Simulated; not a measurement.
Abstraction of F: C2H5FSn + C3H4B → C2H5Sn + C3H4BF

Gas-phase species: C2H5FSn `C=[CH][SnH2][F]`, singlet; C3H4B `C#C[B]C`, doublet; C2H5Sn `C=[CH][SnH2]`, doublet; C3H4BF `C#CB(C)F`, singlet. A radical takes F: the energy is the difference in strength between the Sn–F bond broken and the B–F bond made.

Shapes, held fixed at every level: PBE0-D4/def2-TZVP. Flexible molecules stand in one conformer, not always the lowest. Programs: an electronic-structure code. The zero-point and thermal change to 298 K, harmonic and unscaled (PBE0-D4/def2-TZVP), is +5.2 kJ/mol.

```tsv
level	kind	ΔH(298 K) (kJ/mol)	core time (sum over the molecules)
HF/def2-TZVPP	Hartree–Fock	-185.2	–
PBE-D4/def2-TZVPP	GGA	-176.1	23 s
B3LYP-D4/def2-TZVPP	global hybrid	-182.8	29 s
PBE0-D4/def2-TZVPP	global hybrid	-184.0	22 s
wB97M-V/def2-TZVPP	range-separated hybrid	-196.6	2 min
wB97X-V/def2-TZVPP	range-separated hybrid	-183.8	91 s
B2PLYP/def2-TZVPP	double hybrid	-188.4	61 s
```

B2PLYP/def2-TZVPP gives ΔH(298 K) = -188.4 kJ/mol; the levels span -196.6 to -176.1. The median of the levels is -184.0. No measured value is set beside it here. Spin contamination: C3H4B (⟨S²⟩ up to 0.91), C2H5Sn (⟨S²⟩ up to 0.83). Open shells run unrestricted. For atoms past krypton def2 sets carry core potentials with scalar relativity. Outer-core shells of Sn are correlated, in sets that cover them unevenly. Core time is wall time times threads, on shared x86 and Arm servers, and rough.

Time and hardware: 25 timed runs behind this (inputs of 8 to 9 atoms) took 0.9 s to 3.9 min of wall time each (median 4.6 s), on 2 to 4 threads of AMD EPYC 7R13 or AMD EPYC 9R45 (where recorded), plus one NVIDIA H100 GPU for one of the runs. Some hosts and some GPUs were shared, so the times are rough. The program was a development build.
